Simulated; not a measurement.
Fm+, configuration [Rn] 5f12 7s1 (the NIST ground configuration).

Calculated with a radial shooting solver on a logarithmic mesh with Libxc functionals: non-relativistic Kohn-Sham, BLYP, spin-unpolarised, spherical densities, point nucleus; relativity is left out, which matters for an element this heavy.

Energy parts (eV):
part                       energy
total                  -851402.40
kinetic                 851271.07
electron-nucleus      -2020118.68
Hartree                 331071.05
exchange-correlation    -13625.83

Orbitals (lengths in bohr, moments of r in powers of bohr; <r^-3> diverges for s and p1/2; r(90%) holds 90 % of the orbital's charge):
orbital  occ.  eigenvalue (eV)  <r^-3>      <r>   <1/r>  r(90%)
1s          2        -119464.2       -  0.01511   99.44  0.0268
2s          2        -21072.69       -  0.06305   23.67  0.0965
2p          6        -20447.30   36520  0.05311   23.72  0.0855
3s          2        -5454.540       -   0.1560   9.389   0.227
3p          6        -5142.643    8419   0.1476   9.360   0.219
3d         10        -4559.510    1547   0.1274   9.322   0.196
4s          2        -1433.813       -   0.3279   4.325   0.465
4p          6        -1285.436    2265   0.3259   4.254   0.468
4d         10        -1007.493   386.7   0.3191   4.116   0.469
4f         14        -618.7696   104.4   0.3004   3.910   0.459
5s          2        -314.4052       -   0.6620   2.060   0.931
5p          6        -253.8617   578.7   0.6852   1.971   0.972
5d         10        -146.3010   84.17   0.7473   1.773    1.08
6s          2         -44.8726       -    1.522  0.8449    2.18
6p          6         -28.6762   79.21    1.729  0.7384    2.52
5f         12         -19.6494   12.81    1.024   1.295    1.62
7s          1          -7.8920       -    4.142  0.2980    5.98

The highest occupied level is 7s at -7.892 eV. The density falls to 0.001 e/bohr^3 at r = 4.59 bohr.

Cost: the calculation behind this took 0.2 s of wall time on one thread (processor not recorded).
